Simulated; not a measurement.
`CC(Cl)BN` + `FCOCCCl` → `NBOCF` + `CC(Cl)CCCl`  (formal exchange of groups at a B–C bond)

Program: an electronic-structure code. Geometries: PBE0-D4/def2-TZVP. ΔE: electronic, gas phase. CBS: MP2 limit from def2 TZ/QZ plus the TZ coupled-cluster correction, frozen cores. DFT in def2-TZVPP. B3LYP here is the variant with VWN-RPA as its local correlation; programs differ in this. One conformer a species, not always the lowest.

**Question.** Is it downhill or uphill in electronic energy at CCSD(T)/CBS, and by how much? (Estimate.)

**Answer.** The program gave: Downhill: ΔE = -160.7 kJ/mol.

**Question.** What do these levels give: B3LYP-D4, B2PLYP, r2SCAN, MP2/def2-TZVPP, SCS-MP2/def2-TZVPP, HF/def2-QZVPP? (An estimate is asked.)

**Answer.** The program gave: B3LYP-D4 -154.5, B2PLYP -158.1, r2SCAN -155.9, MP2/def2-TZVPP -166.4, SCS-MP2/def2-TZVPP -162.6, HF/def2-QZVPP -162.2 kJ/mol.

Largest T1 diagnostic among the species: 0.012.

From PBE to PBE0 (25 % exact exchange), in def2-TZVPP and without D4, ΔE moves by −6.2 kJ/mol.

Wall times of runs on species here: CCSD(T)/def2-TZVPP single point (4 runs), 11 s to 2.7 min each. They ran on 2 to 4 threads of various AMD EPYC and Arm Neoverse processors, plus one NVIDIA H100 GPU for one of the runs. Shared hosts and GPUs; development build.
